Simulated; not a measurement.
A geometry optimisation was started from the structure below. Sb2Cl4, start arrangement: direct bond, ends eclipsed.

```xyz
6

Sb     0.0000     0.0000    -1.3900
Sb     0.0000     0.0000     1.3900
Cl     2.0871     0.0000    -2.5950
Cl    -2.0871     0.0000    -2.5950
Cl     2.0871     0.0000     2.5950
Cl    -2.0871     0.0000     2.5950
```
Charge 0, spin multiplicity 1.

**Question.** Does this structure survive relaxation with B3LYP (VWN5)-D3(BJ)/def2-TZVP with def2 ECPs, restricted, and what comes out?

**Answer.** After 7 energy evaluations the energy has fallen by 43.8 kJ/mol and the network of the start is kept, and the end is planar, 5 bonds (4 Cl with 1 neighbour, 2 Sb with 3 neighbours). The end point (D2h): saddle of order 2 or more (69i, 41i, 17i cm⁻¹; values under 40i may be noise). The lowest imaginary mode moves the four Cl atoms out of the plane to one side and both Sb atoms, by less, to the other. The symmetry of the start probably held the run here.
Displaced along the imaginary mode, the structure relaxes by a further 149.6 kJ/mol and now the bonds are those of the previous point: three-dimensional, 5 bonds (4 Cl with 1 neighbour, 2 Sb with 3 neighbours) (now against before: Sb–Sb 3.02 against 3.14 Å; sorted bond angles differing by up to 34°; Cl–Sb–Sb–Cl torsions 0/100° against 0/180°). The end point (C2v): not proven a minimum (small imaginary modes left: 23i cm⁻¹).

Final geometry:
```xyz
6

Sb     0.0000    -0.9105    -1.5106
Sb     0.0000    -0.9105     1.5107
Cl     1.7972     0.5970    -1.7647
Cl    -1.7972     0.5970    -1.7647
Cl     1.7971     0.5970     1.7647
Cl    -1.7971     0.5970     1.7647
```

Another start of this set ends 25.83 kJ/mol lower at this level (three-dimensional, 5 bonds (4 Cl with 1 neighbour, 2 Sb with 3 neighbours); that end against this one: Sb–Sb 2.88 against 3.02 Å; Cl–Sb–Sb–Cl torsions 82/180° against 0/100°; C2h). Spin–orbit coupling is left out, which matters for heavy atoms. Bonds are judged by distance (1.2 times the sum of covalent radii, 1.32 for bridging hydrogen, 1.5 where pieces are held stiffly; atoms across a flat four-ring of two O, N, S or halogen bridges, and doubly bridged s-block atoms, are not joined).
